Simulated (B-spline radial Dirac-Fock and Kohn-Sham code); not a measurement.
**X-ray scattering factor of Cu²⁷⁺**

System: Cu²⁷⁺, configuration 1s2.

Method: configuration-average Dirac-Fock orbitals. Computed with a B-spline atomic structure program. f₀ is the Fourier transform of the spherical electron density, S the Waller-Hartree incoherent function, and s = sin θ/λ. The electron scattering factor follows from the Mott-Bethe formula f_e = 0.023934 Å⁻¹·(Z − f₀)/s².

```
s (Å⁻¹)     f₀      S  f_e (Å)
      0  2.000  0.000        –
   0.07  2.000  0.001  131.882
   0.08  2.000  0.001  100.973
   0.09  2.000  0.001   79.781
   0.11  1.999  0.001   53.408
   0.13  1.999  0.002   38.239
   0.16  1.999  0.003   25.244
   0.19  1.998  0.004   17.902
   0.23  1.997  0.006   12.217
   0.28  1.996  0.008    8.244
   0.33  1.994  0.011    5.935
    0.4  1.992  0.017    4.040
   0.48  1.988  0.024    2.806
   0.57  1.983  0.034    1.990
   0.69  1.975  0.049    1.359
   0.82  1.965  0.069    0.962
   0.99  1.949  0.100    0.661
   1.18  1.929  0.140    0.465
   1.42  1.898  0.199    0.322
    1.7  1.856  0.277    0.225
   2.03  1.800  0.381    0.158
   2.44  1.720  0.520    0.110
   2.92  1.617  0.692    0.077
```

f₀ starts at the number of electrons, 2. The sum of ⟨r²⟩ over the electrons is 0.007146 bohr². For an ion f_e diverges as s goes to zero, because of the net charge.
